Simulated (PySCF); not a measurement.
Compound: C4H11FGe.
Geometry (GFN2-xTB, Å), atoms numbered from 1 in this order:
```
atom  x, y, z in Å
C1     2.3311   -0.1182   -0.4286
C2     1.1581   -0.7821    0.2805
Ge3   -0.6187   -0.1877   -0.3939
C4    -2.1050   -1.0310    0.6005
C5    -0.7778    1.8016   -0.1971
F6    -0.6291    2.1062    1.1423
H7     2.2897   -0.3082   -1.4999
H8     3.2778   -0.4997   -0.0490
H9     2.3127    0.9584   -0.2715
H10    1.2026   -0.5633    1.3487
H11    1.2281   -1.8662    0.1763
H12   -0.7457   -0.4682   -1.8822
H13   -3.0659   -0.7120    0.2067
H14   -2.0537   -2.1146    0.5423
H15   -2.0529   -0.7414    1.6469
H16   -1.7547    2.1842   -0.4992
H17   -0.0037    2.3543   -0.7326
```

The closed-shell ground state was solved at several levels (PySCF, density fitting, gas phase). The calculation is non-relativistic and has no spin–orbit coupling, an omission that weighs most on germanium.

| level | basis functions | total energy (Eh) | HOMO (eV) | LUMO (eV) | gap (eV) | dipole (D) |
| --- | --- | --- | --- | --- | --- | --- |
| PBE0/def2-SVPD | 229 | -2334.8985 | -7.91 | 0.52 | 8.43 | 1.29 |
| B3LYP/pcJ-1 (pcSseg-1 on Ge) | 286 | -2335.7446 | -7.63 | 0.91 | 8.54 | 1.29 |

(1) Estimate the row for PBE0/pcSseg-1, a basis of 181 functions; the other rows only guide the guess.

(2) Over all these levels, which gives the widest orbital gap and which the narrowest?

(3) How far do the dipole and the HOMO energy spread over the levels?

Results:

(1) Total energy -2335.0847 Eh, HOMO -7.86 eV, LUMO 1.20 eV, gap 9.06 eV, dipole 1.30 D.

(2) PBE0/pcSseg-1 has the widest, 9.06 eV, and PBE0/def2-SVPD the narrowest, 8.43 eV. The two share the functional. From the narrowest to the widest the HOMO moves by +0.05 eV and the LUMO by +0.68 eV.

(3) The dipole runs from 1.29 to 1.30 D (mean 1.29 D) and the HOMO from -7.91 to -7.63 eV.

One conformer stands for the species.

Cost: 3 timed runs behind this (inputs of 17 atoms) took 51 s to 3.1 min of wall time each, on one thread of Arm Neoverse N1. Among them: PBE0/pcSseg-1 NMR shielding, 51 s; TDDFT PBE0/def2-SVPD, 1.7 min. Each time covers all that its run computed. The hosts were shared, so the times are rough.
